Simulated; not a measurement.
Species: Am+. Configuration: [Rn] 5f7 7s1.

Method: Dirac Kohn-Sham, PBE, spin-unpolarised, spherical densities, finite nucleus; open shells fill j = l - 1/2 first; Fermi nuclear charge, rms radius 5.9048 fm; computed with a radial shooting solver on a logarithmic mesh with Libxc functionals.

Energy parts (eV):
| part | energy |
|---|---|
| total | -829836.65 |
| kinetic | 1032930.81 |
| electron-nucleus | -2156709.97 |
| Hartree | 307767.35 |
| exchange-correlation | -13824.84 |

Orbitals (lengths in bohr, moments of r in powers of bohr; <r^-3> diverges for s and p1/2; r(max) is where P^2 peaks; r(90%) holds 90 % of the orbital's charge):
orbital  occ.  eigenvalue (eV)   <1/r>    r(max)  r(90%)  <r^-3>
1s1/2       2        -125082.7   129.8  0.007664  0.0242       -
2s1/2       2        -23653.88   33.07   0.04622  0.0853       -
2p1/2       2        -22863.29   33.07   0.03266  0.0737       -
2p3/2       4        -18369.18   23.65   0.04199  0.0878   39730
3s1/2       2        -6035.719   11.99    0.1307   0.207       -
3p1/2       2        -5668.902   11.91    0.1206   0.199       -
3p3/2       4        -4624.714   9.417    0.1391   0.226    9995
3d3/2       4        -4039.413   9.321    0.1067   0.201    1785
3d5/2       6        -3831.380   8.834    0.1115   0.209    1347
4s1/2       2        -1569.506   5.146    0.2903   0.435       -
4p1/2       2        -1401.220   5.040    0.2858   0.437       -
4p3/2       4        -1124.591   4.184    0.3212   0.489    2685
4d3/2       4        -855.7624   4.007    0.3084   0.495   452.9
4d5/2       6        -805.4119   3.836    0.3184   0.510   332.3
4f5/2       6        -451.5853   3.581    0.2688   0.512   83.71
4f7/2       8        -438.1034   3.517    0.2732   0.519   78.00
5s1/2       2        -356.2189   2.306    0.5981   0.885       -
5p1/2       2        -289.0713   2.195    0.6131   0.924       -
5p3/2       4        -221.1410   1.873    0.6855    1.04   656.0
5d3/2       4        -122.3983   1.651    0.7347    1.18   92.70
5d5/2       6        -112.2924   1.585    0.7581    1.22   66.88
6s1/2       2         -56.4666  0.9605     1.270    1.98       -
6p1/2       2         -37.0668  0.8472     1.384    2.25       -
6p3/2       4         -26.5357  0.7077     1.592    2.65   95.27
5f5/2       6          -9.0253   1.023    0.9506    2.19   7.580
7s1/2       1          -8.9988  0.3353     3.267    5.41       -
5f7/2       1          -7.8799  0.9874    0.9710    2.31   6.761
6d3/2       0          -7.0354  0.4311     2.269    4.66   5.292
6d5/2       0          -6.4862  0.4047     2.405    4.95   3.524
7p1/2       0          -5.7920  0.2670     4.021    6.77       -
7p3/2       0          -4.8608  0.2329     4.658    7.65   8.912

The highest occupied level is 5f7/2 at -7.880 eV. The density falls to 0.001 e/bohr^3 at r = 4.54 bohr. The electron density at the nucleus is 7.882e+06 e/bohr^3. Summed over all electrons, <r^2> = 72.93 bohr^2, which gives a Langevin (diamagnetic) susceptibility term of -57.8 x 10^-6 cm^3/mol. For comparison, the ionisation energy in NIST's Atomic Spectra Database is 11.7 eV (semi-empirical). In exact Kohn-Sham theory the highest level is minus the ionisation energy, but local and semilocal functionals leave it too shallow, through self-interaction and a potential that decays too fast; potentials with the right tail come closer.

Beside tabulated values, note that spin-unpolarised runs miss the spin-polarisation part of the exchange energy of open shells.

The run behind this took 0.24 s (wall time) on one thread (processor not recorded).
